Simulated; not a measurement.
A nudged elastic band was laid between two geometries of CH$_{6}$Al$_{2}$O (10 atoms, charge 0, multiplicity 1).

Level of theory: RKS B3LYP/6-31G* in the program.

```json
{
  "movable images": "5",
  "climbing image": "yes",
  "spring": "5.0 eV/Å²",
  "optimiser": "quadratic models (default)",
  "start path": "straight line",
  "force threshold": "0.03 eV/Å",
  "iteration limit": "41",
  "end points": "relaxed"
}
```

First end point:

```xyz
10
Properties=species:S:1:pos:R:3
C -1.170 -0.254 -1.364
Al 0.220 -0.332 0.037
O 1.135 -1.786 0.231
Al 0.916 1.484 1.748
H -2.055 -0.836 -1.066
H -1.511 0.770 -1.560
H -0.820 -0.673 -2.317
H 0.993 -2.552 -0.340
H 0.225 1.625 3.185
H 2.067 2.555 1.446
```

Last end point:

```xyz
10
Properties=species:S:1:pos:R:3
C -1.184 -0.254 -1.353
Al 0.166 -0.350 0.086
O 0.893 -1.875 0.451
Al 1.082 1.541 1.599
H -2.040 -0.912 -1.144
H -1.580 0.759 -1.493
H -0.764 -0.575 -2.316
H 0.656 -2.680 -0.028
H 2.350 2.430 1.192
H 0.421 1.915 3.008
```

Problem. What changes between the two ends?

Solution. No bond is made or broken. The dihedral O3–Al2–Al4–H10 goes from 90 to -90°.

Problem. Give the energies along the band, and the barrier.

Solution. It converged. The highest image is number 3 of 0 to 6, 0.053 eV above the ends, which have the same energy within 2 meV. Another band between the same ends (5 images) ends at a top of the same energy, where a vibrational analysis finds 1 clearly imaginary mode.

```
image  path coordinate (Å)  energy (eV)  dihedral O3–Al2–Al4–H10 (°)
    0                 0.00        0.000                           90
    1                 0.91        0.013                          119
    2                 1.82        0.040                          149
    3                 2.73        0.053                         -180
    4                 3.64        0.039                         -149
    5                 4.55        0.013                         -119
    6                 5.46        0.000                          -90
```

Problem. What is the geometry of the highest image?

Solution. 
```xyz
10
Properties=species:S:1:pos:R:3
C -0.324 -0.072 -1.758
Al -0.027 -0.411 0.166
O -0.171 -2.024 0.766
Al 0.563 1.361 1.980
H -1.374 -0.242 -2.034
H -0.080 0.962 -2.029
H 0.281 -0.733 -2.394
H -0.384 -2.764 0.182
H 0.787 1.016 3.523
H 0.728 2.907 1.599
```

Time of the run: 4.1 min on 1 thread of Intel(R) Xeon(R) Processor @ 2.50GHz (Skylake/Cascade Lake), on a shared host, peak memory 0.17 GiB.
